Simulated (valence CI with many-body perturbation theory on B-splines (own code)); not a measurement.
Energy levels of Sg LVIII

Calculated by relativistic CI+MBPT: three valence electrons over a frozen Dirac-Fock core [Kr] 4d10, radial functions for each j: 7 s, 7 p, 7 d, 7 f, 4 g, 2 h, with the one-electron correlation potential Σ1 (screened to all orders), the two-electron term Σ2, the three-electron term Σ3, Breit, model QED; selected single and double excitations, second order for the rest, scaled by the run's own slope (own B-spline code, finite nucleus).

No measured spectrum was set against this ion. As an estimate, large intervals hold to a few tenths of a per cent, small ones and those within an open d or f shell to about a per cent. The list stops below the first excitations out of the core. The start configuration was taken from a lighter ion of the sequence.

Levels 1 to 41 of 41, with energies above the lowest level, (4f5/2^3) J=9/2. "Leading %" is the weight of the configuration and term that name the level; weights of strongly mixed levels are sums over their largest components and can fall short. In the jj column 3d3/2^4 stands for four electrons in 3d with j = 3/2.

```
No.  Configuration  Term     J  E (cm⁻¹)  Leading %      g             Leading jj  Second component
  1            4f3   4I°   9/2         0         56  0.817         4f5/2^3 (99 %)      35 % 4f3 2H°
  2            4f3   2D°   3/2     74783         45  0.809         4f5/2^3 (99 %)      31 % 4f3 4F°
  3            4f3   4G°   5/2    123810         39  0.810         4f5/2^3 (98 %)      39 % 4f3 2F°
  4            4f3   4I°  11/2    248300         85  0.975   4f5/2^2 4f7/2 (99 %)      13 % 4f3 2H°
  5            4f3   2G°   9/2    286130         35  0.987   4f5/2^2 4f7/2 (98 %)      32 % 4f3 4I°
  6            4f3   2K°  13/2    314140         59  0.991   4f5/2^2 4f7/2 (97 %)      28 % 4f3 4I°
  7            4f3   4F°   5/2    315600         63  0.998   4f5/2^2 4f7/2 (99 %)      22 % 4f3 2D°
  8            4f3   4S°   3/2    318490         35  1.242   4f5/2^2 4f7/2 (99 %)      33 % 4f3 4F°
  9            4f3   2G°   7/2    319060         54  0.981   4f5/2^2 4f7/2 (99 %)      23 % 4f3 4G°
 10            4f3   2L°  15/2    348180         51  1.006   4f5/2^2 4f7/2 (97 %)      39 % 4f3 2K°
 11            4f3   4G°   7/2    354400         57  1.062   4f5/2^2 4f7/2 (98 %)      20 % 4f3 2F°
 12            4f3   4D°   5/2    374720         38  1.076   4f5/2^2 4f7/2 (99 %)      31 % 4f3 2D°
 13            4f3   4D°   1/2    375000         66  0.218  4f5/2^2 4f7/2 (100 %)      34 % 4f3 2P°
 14            4f3   4D°   3/2    375940         42  1.034   4f5/2^2 4f7/2 (98 %)      37 % 4f3 2D°
 15            4f3   2I°  11/2    378000         44  1.029   4f5/2^2 4f7/2 (99 %)      42 % 4f3 2H°
 16            4f3   2H°   9/2    407670         39  1.052   4f5/2^2 4f7/2 (94 %)      30 % 4f3 2G°
 17            4f3   4D°   7/2    522160         38  1.196   4f5/2^2 4f7/2 (87 %)      38 % 4f3 2F°
 18            4f3   4I°  13/2    525740         72  1.053   4f5/2 4f7/2^2 (97 %)      26 % 4f3 2K°
 19            4f3   2H°   9/2    565310         41  1.067   4f5/2 4f7/2^2 (99 %)      35 % 4f3 4F°
 20            4f3   4I°  15/2    575090         48  1.072   4f5/2 4f7/2^2 (94 %)      39 % 4f3 2L°
 21            4f3   2H°  11/2    576740         64  1.095   4f5/2 4f7/2^2 (98 %)      19 % 4f3 4G°
 22            4f3   4F°   7/2    579220         49  1.069   4f5/2 4f7/2^2 (98 %)      40 % 4f3 2G°
 23            4f3   4S°   3/2    589790         41  1.289   4f5/2 4f7/2^2 (99 %)      29 % 4f3 2D°
 24            4f3   2D°   5/2    612550         67  1.165   4f5/2 4f7/2^2 (99 %)      23 % 4f3 4F°
 25            4f3   4G°   9/2    613790         50  1.106   4f5/2 4f7/2^2 (97 %)      30 % 4f3 2H°
 26            4f3   2P°   1/2    631610         66  0.425  4f5/2 4f7/2^2 (100 %)      34 % 4f3 4D°
 27            4f3   2I°  11/2    632670         38  1.076   4f5/2 4f7/2^2 (98 %)      32 % 4f3 4G°
 28            4f3   2I°  13/2    637450         84  1.046   4f5/2 4f7/2^2 (99 %)      15 % 4f3 2K°
 29            4f3   2L°  17/2    645990        100  1.050  4f5/2 4f7/2^2 (100 %)                  
 30            4f3   2D°   3/2    653380         45  0.997   4f5/2 4f7/2^2 (99 %)      41 % 4f3 4D°
 31            4f3   2F°   5/2    666410         47  0.967   4f5/2 4f7/2^2 (99 %)      30 % 4f3 4D°
 32            4f3   4D°   7/2    684950         39  1.190   4f5/2 4f7/2^2 (89 %)      32 % 4f3 2F°
 33            4f3   2G°   9/2    711450         72  1.059   4f5/2 4f7/2^2 (95 %)      23 % 4f3 2H°
 34            4f3   2F°   7/2    738160         46  1.040   4f5/2 4f7/2^2 (95 %)      44 % 4f3 2G°
 35            4f3   2K°  15/2    821550         47  1.102         4f7/2^3 (96 %)      42 % 4f3 4I°
 36            4f3   2F°   5/2    824080         61  0.974   4f5/2 4f7/2^2 (85 %)      29 % 4f3 2D°
 37            4f3   2G°   9/2    856410         50  1.119         4f7/2^3 (97 %)      27 % 4f3 4F°
 38            4f3   2H°  11/2    882350         51  1.121         4f7/2^3 (98 %)      35 % 4f3 4G°
 39            4f3   2D°   3/2    887130         43  1.107         4f7/2^3 (99 %)      39 % 4f3 2P°
 40            4f3   2F°   5/2    973380         51  1.030         4f7/2^3 (85 %)      35 % 4f3 2D°
 41            4f3   2F°   7/2   1010300         62  1.112         4f7/2^3 (94 %)      20 % 4f3 2G°
```

The ionisation energy to 4f2 3H_4 of the next ion comes out as 3456.8 eV. All 41 levels together are meant to be complete up to 2459900 cm⁻¹.

Cost: the calculation behind this needed 51 s of wall time on one thread of Intel Xeon at 2.3 GHz. The host was shared, so the time is rough.
